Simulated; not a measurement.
The curium ion Cm+, configuration [Rn] 5f7 7s2 (the NIST ground configuration).

Calculated with a radial shooting solver on a logarithmic mesh with Libxc functionals: scalar-relativistic Kohn-Sham, LDA (Slater exchange, Perdew-Wang correlation), spin-polarised, spherical densities, point nucleus; open shells are filled with parallel spins first (spin-orbit coupling, left out, can overturn this in heavy ions); hard spherical wall at 12 bohr.

Energy parts (hartree):
total: -31210.4194
kinetic: 37484.2121
electron-nucleus: -79705.4205
Hartree: 11505.7236
exchange-correlation: -494.9346

Orbitals (lengths in bohr, moments of r in powers of bohr; <r^-3> diverges for s and p1/2; r(90%) holds 90 % of the orbital's charge):
| orbital | occ. | eigenvalue (hartree) | <r^2> | r(90%) | <1/r> | <r^-3> |
|---|---|---|---|---|---|---|
| 1s up | 1 | -4736.934 | 0.0002311 | 0.0238 | 133.3 | - |
| 1s down | 1 | -4736.934 | 0.0002311 | 0.0238 | 133.3 | - |
| 2s up | 1 | -900.7511 | 0.003434 | 0.0840 | 31.40 | - |
| 2s down | 1 | -900.7494 | 0.003434 | 0.0840 | 31.40 | - |
| 2p up | 3 | -735.9948 | 0.003150 | 0.0830 | 25.51 | 57070 |
| 2p down | 3 | -735.9931 | 0.003150 | 0.0830 | 25.51 | 57070 |
| 3s up | 1 | -230.8291 | 0.02202 | 0.204 | 11.52 | - |
| 3s down | 1 | -230.7995 | 0.02202 | 0.204 | 11.52 | - |
| 3p up | 3 | -185.6080 | 0.02406 | 0.215 | 9.875 | 14080 |
| 3p down | 3 | -185.5771 | 0.02406 | 0.215 | 9.876 | 14080 |
| 3d up | 5 | -149.1152 | 0.02011 | 0.203 | 9.116 | 1501 |
| 3d down | 5 | -149.0901 | 0.02010 | 0.203 | 9.117 | 1501 |
| 4s up | 1 | -60.55238 | 0.1007 | 0.427 | 5.040 | - |
| 4s down | 1 | -60.53029 | 0.1007 | 0.427 | 5.039 | - |
| 4p up | 3 | -45.81834 | 0.1191 | 0.467 | 4.374 | 3788 |
| 4p down | 3 | -45.79786 | 0.1191 | 0.467 | 4.374 | 3788 |
| 4d up | 5 | -31.95483 | 0.1293 | 0.495 | 3.950 | 371.3 |
| 4d down | 5 | -31.93231 | 0.1292 | 0.495 | 3.951 | 371.3 |
| 4f up | 7 | -17.57676 | 0.1251 | 0.505 | 3.612 | 84.53 |
| 4f down | 7 | -17.54533 | 0.1250 | 0.505 | 3.613 | 84.55 |
| 5s up | 1 | -14.07531 | 0.4201 | 0.864 | 2.307 | - |
| 5s down | 1 | -13.97779 | 0.4182 | 0.862 | 2.315 | - |
| 5p up | 3 | -9.41891 | 0.5391 | 0.985 | 1.973 | 944.3 |
| 5p down | 3 | -9.29692 | 0.5362 | 0.982 | 1.981 | 952.7 |
| 5d up | 5 | -4.78520 | 0.7369 | 1.17 | 1.649 | 76.69 |
| 5d down | 5 | -4.64269 | 0.7336 | 1.17 | 1.656 | 77.48 |
| 5f up | 7 | -0.59396 | 1.770 | 1.92 | 1.102 | 8.678 |
| 5f down | 0 | -0.45602 | 1.952 | 2.04 | 1.077 | 8.358 |
| 6s up | 1 | -2.40932 | 1.994 | 1.90 | 0.9920 | - |
| 6s down | 1 | -2.27688 | 2.036 | 1.92 | 0.9806 | - |
| 6p up | 3 | -1.28351 | 3.096 | 2.39 | 0.7807 | 154.6 |
| 6p down | 3 | -1.18604 | 3.236 | 2.45 | 0.7621 | 145.1 |
| 6d up | 0 | -0.34411 | 8.262 | 4.08 | 0.4785 | 5.713 |
| 6d down | 0 | -0.30691 | 9.380 | 4.37 | 0.4480 | 4.722 |
| 6f up | 0 | -0.02000 | 47.06 | 9.10 | 0.1725 | 0.09868 |
| 6f down | 0 | -0.01900 | 47.77 | 9.14 | 0.1726 | 0.1238 |
| 7s up | 1 | -0.40331 | 12.99 | 4.90 | 0.3676 | - |
| 7s down | 1 | -0.38566 | 13.71 | 5.03 | 0.3567 | - |
| 7p up | 0 | -0.22326 | 23.11 | 6.55 | 0.2716 | 16.61 |
| 7p down | 0 | -0.21521 | 24.23 | 6.70 | 0.2650 | 15.75 |

The highest occupied level is 7s down at -10.494 eV. The configuration is held as typed, so some empty levels lie below it. Summed over all electrons, <r^2> = 77.91 bohr^2, which gives a Langevin (diamagnetic) susceptibility term of -61.7 x 10^-6 cm^3/mol. The pressure on the wall is 0.000222 GPa. Spin moment in Bohr magnetons: 7. The density falls to 0.001 e/bohr^3 at r = 4.79 bohr.

Time and hardware: the run behind this took 0.56 s of wall time on one thread of Intel Xeon Platinum 8259CL. The host was shared, so the time is rough.
